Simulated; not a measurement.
Consider the hydrogenolysis of the Si–N bond: `CO[Si](N)(O)F` + H₂ → `CO[SiH](O)F` + NH₃.

Gas-phase electronic energies from the program, PBE0-D4/def2-TZVP geometries. CBS: MP2 limit from def2 TZ/QZ plus the TZ coupled-cluster correction, frozen cores. This one scheme is used for every species. Functionals use def2-TZVPP. One conformer a species, not always the lowest.

| level | ΔE (kJ/mol) |
| --- | --- |
| revPBE | 37.0 |
| r2SCAN0 | 54.4 |

(1) What does CCSD(T)/CBS give? (Estimate.)

Largest T1 diagnostic among the species: 0.011.

Answers

(1) The calculation gave: +52.1 kJ/mol. The listed levels differ from it by -15.1, 2.3 kJ/mol.

In def2-TZVPP, CCSD(T) changes the Hartree–Fock value by +9.9 kJ/mol (the triples alone add +2.3 kJ/mol) and MP2 changes it by +14.2 kJ/mol. At CCSD(T), def2-SVP lies −11.4 kJ/mol from the extrapolated value and def2-TZVPP −1.2 kJ/mol. From BLYP to BHLYP (50 % exact exchange), in def2-TZVPP and without D4, ΔE moves by +7.2 kJ/mol.

CCSD(T)/CBS has its own doubt, a few kJ/mol and more with outer-core shells, so smaller differences from it don't rank the levels.

Wall times of runs on species here (2 to 12 atoms): PBE0-D4/def2-TZVPP single point (4 runs), 0.05 to 3.6 s each; CCSD(T)/def2-TZVPP single point (4 runs), 0.1 s to 3.7 min each. They ran on 2 to 4 threads of AMD EPYC 7R13 or Intel Xeon Platinum 8259CL (where recorded). Some hosts were shared, so the times are rough. The program was a development build.
